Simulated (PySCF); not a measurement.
The aim was a calculation of F6S, charge -1, doublet, at a GFN2-xTB geometry (a state made from the parent by changing its charge; the spin is typed, not shown lowest) (in this run its highest filled SCF level lies above zero, so its values depend strongly on the basis, on diffuse functions most of all) with MP2/STO-3G in PySCF.

The PySCF input:
```python
from pyscf import gto, scf, mp

mol = gto.Mole()
mol.atom = '''
F     1.27499293   -0.97156850   -2.93819149
S    -0.00000000   -0.00000000   -0.00000000
F     2.73211807   -1.13907770    1.56222738
F    -1.45342542   -2.99350601    0.35916276
F    -2.73211807    1.13907770   -1.56222738
F     1.45342542    2.99350601   -0.35916276
F    -1.27499293    0.97156850    2.93819149
'''
mol.basis = 'sto-3g'
mol.charge = -1
mol.spin = 1
mol.verbose = 4
mol.build()

mf = scf.UHF(mol)
mf.kernel()

pt = mp.MP2(mf)
pt.kernel()
print('E(MP2) = %.10f' % pt.e_tot)
mf.analyze()
```

It wrote (shortened):

```
PySCF version 2.14.0

[INPUT] verbose = 4
[INPUT] num. atoms = 7
[INPUT] num. electrons = 71
[INPUT] charge = -1
[INPUT] spin (= nelec alpha-beta = 2S) = 1
[INPUT] symmetry False subgroup None
[INPUT] Mole.unit = angstrom
[INPUT] Symbol           X                Y                Z      unit          X                Y                Z       unit  Magmom
[...]
nuclear repulsion = 264.477835190667
number of shells = 23
number of NR pGTOs = 117
number of NR cGTOs = 39
basis = sto-3g
ecp = {}

******** <class 'pyscf.scf.uhf.UHF'> ********
method = UHF
initial guess = minao
damping factor = 0
level_shift factor = 0
DIIS = <class 'pyscf.scf.diis.CDIIS'>
diis_start_cycle = 1
diis_space = 8
diis_damp = 0
SCF conv_tol = 1e-09
SCF conv_tol_grad = None
SCF max_cycles = 50
direct_scf = True
direct_scf_tol = 1e-13
number electrons alpha = 36  beta = 35
Set gradient conv threshold to 3.16228e-05
init E= -977.435725671054

cycle= 1 E= -977.247965535249  delta_E= 0.188  |g|= 0.255  |ddm|= 2.29

cycle= 2 E= -978.71050677132  delta_E= -1.46  |g|= 0.018  |ddm|= 3.77

cycle= 3 E= -978.547325135772  delta_E= 0.163  |g|= 0.301  |ddm|= 3.43

cycle= 4 E= -978.5941054908  delta_E= -0.0468  |g|= 0.362  |ddm|= 0.136

cycle= 5 E= -978.585431042102  delta_E= 0.00867  |g|= 0.352  |ddm|= 0.0225
cycle= 6 E= -979.53511422712  delta_E= -0.95  |g|= 0.141  |ddm|= 1.46
cycle= 7 E= -979.535645769348  delta_E= -0.000532  |g|= 0.137  |ddm|= 0.0155
cycle= 8 E= -979.536089144386  delta_E= -0.000443  |g|= 0.135  |ddm|= 0.0142
cycle= 9 E= -980.3340893385  delta_E= -0.798  |g|= 0.0701  |ddm|= 1.54
cycle= 10 E= -980.33407435838  delta_E= 1.5e-05  |g|= 0.0715  |ddm|= 0.00387
cycle= 11 E= -979.914636708612  delta_E= 0.419  |g|= 0.00656  |ddm|= 2.67
cycle= 12 E= -980.332307529936  delta_E= -0.418  |g|= 0.0925  |ddm|= 2.67
cycle= 13 E= -980.327437645085  delta_E= 0.00487  |g|= 0.114  |ddm|= 0.0698
cycle= 14 E= -980.314117699192  delta_E= 0.0133  |g|= 0.154  |ddm|= 0.105

cycle= 15 E= -977.28221106827  delta_E= 3.03  |g|= 0.422  |ddm|=  2.6

cycle= 16 E= -977.244827608223  delta_E= 0.0374  |g|= 0.367  |ddm|= 0.462

cycle= 17 E= -977.226908160796  delta_E= 0.0179  |g|= 0.336  |ddm|= 0.737
cycle= 18 E= -977.315503913017  delta_E= -0.0886  |g|= 0.463  |ddm|= 1.13

cycle= 19 E= -980.333255999747  delta_E= -3.02  |g|= 0.0905  |ddm|= 2.62

cycle= 20 E= -976.509801084365  delta_E= 3.82  |g|= 0.778  |ddm|= 3.02
cycle= 21 E= -980.160153845769  delta_E= -3.65  |g|= 0.389  |ddm|= 2.85
[...]
converged SCF energy = -980.786837348663  <S^2> = 3.75  2S+1 = 4
E(UMP2) = -980.786839081196  E_corr = -1.73253389651182e-06
E(SCS-UMP2) = -980.786838300963  E_corr = -9.52300072275989e-07
E(MP2) = -980.7868390812
Total Energy =                        -980.786837348662516
[...]
 ** Mulliken Spin Density (per AO)  **
spin_pop of  0 F 1s       -0.00000
spin_pop of  0 F 2s       -0.00000
spin_pop of  0 F 2px       0.18673
spin_pop of  0 F 2py       0.80143
spin_pop of  0 F 2pz       0.01182
spin_pop of  1 S 1s        0.00000
spin_pop of  1 S 2s        0.00000
spin_pop of  1 S 3s        0.00000
spin_pop of  1 S 2px      -0.00033
spin_pop of  1 S 2py      -0.00006
spin_pop of  1 S 2pz      -0.00010
spin_pop of  1 S 3px      -0.67726
spin_pop of  1 S 3py      -0.11736
spin_pop of  1 S 3pz      -0.20471
spin_pop of  2 F 1s       -0.00000
spin_pop of  2 F 2s       -0.00001
spin_pop of  2 F 2px      -0.19209
spin_pop of  2 F 2py      -0.79445
spin_pop of  2 F 2pz      -0.01350
spin_pop of  3 F 1s       -0.00000
spin_pop of  3 F 2s       -0.00000
spin_pop of  3 F 2px       0.13273
spin_pop of  3 F 2py       0.08044
spin_pop of  3 F 2pz       0.78681
spin_pop of  4 F 1s       -0.00000
spin_pop of  4 F 2s       -0.00001
spin_pop of  4 F 2px      -0.19209
spin_pop of  4 F 2py      -0.79445
spin_pop of  4 F 2pz      -0.01350
spin_pop of  5 F 1s       -0.00000
spin_pop of  5 F 2s       -0.00000
spin_pop of  5 F 2px       0.13273
spin_pop of  5 F 2py       0.08044
spin_pop of  5 F 2pz       0.78681
spin_pop of  6 F 1s       -0.00000
spin_pop of  6 F 2s       -0.00000
spin_pop of  6 F 2px       0.18673
spin_pop of  6 F 2py       0.80143
spin_pop of  6 F 2pz       0.01182
 ** Mulliken Spin Density (per atom)  **
spin density of  0 F =      0.99998
spin density of  1 S =     -0.99981
spin density of  2 F =     -1.00004
spin density of  3 F =      0.99998
spin density of  4 F =     -1.00004
spin density of  5 F =      0.99998
spin density of  6 F =      0.99998
 ** Mulliken pop alpha/beta on meta-lowdin orthogonal AOs **
 ** Mulliken pop       alpha | beta **
[...]
In total            36.00000 | 35.00000
 ** Mulliken atomic charges   ( Nelec_alpha | Nelec_beta ) **
charge of  0F =     -0.00002  (     5.00000      4.00002 )
charge of  1S =     -1.00000  (     8.00009      8.99991 )
charge of  2F =      0.00004  (     3.99996      5.00000 )
charge of  3F =     -0.00002  (     5.00000      4.00002 )
charge of  4F =      0.00004  (     3.99996      5.00000 )
charge of  5F =     -0.00002  (     5.00000      4.00002 )
charge of  6F =     -0.00002  (     5.00000      4.00002 )

WARN: System has nonzero charge -1; the dipole moment is origin-dependent.
Location of origin: [0. 0. 0.]

Dipole moment(X, Y, Z, Debye): -0.00000, -0.00000,  0.00000
```

Q: Find the mistake and give the fix.

A: Coordinates in bohr were typed where the program reads ångström. The run ends without an error, but with the wrong result: -980.78684 Eh against -980.90595 Eh for the correct input (74.7 kcal/mol). Signs: nuclear repulsion 264.48 Eh in place of 499.79 Eh; <S^2> 3.75 in place of 0.83; MP2 correlation energy 0.0000 Eh in place of -0.1653 Eh. Mend: convert the coordinates to ångström or declare the unit.
```diff
 mol.atom = '''
-F     1.27499293   -0.97156850   -2.93819149
-S    -0.00000000   -0.00000000   -0.00000000
-F     2.73211807   -1.13907770    1.56222738
-F    -1.45342542   -2.99350601    0.35916276
-F    -2.73211807    1.13907770   -1.56222738
-F     1.45342542    2.99350601   -0.35916276
-F    -1.27499293    0.97156850    2.93819149
+    F     0.674697   -0.514132   -1.554824
+    S    -0.000000   -0.000000   -0.000000
+    F     1.445775   -0.602774    0.826695
+    F    -0.769120   -1.584095    0.190061
+    F    -1.445775    0.602774   -0.826695
+    F     0.769120    1.584095   -0.190061
+    F    -0.674697    0.514132    1.554824
 '''
```
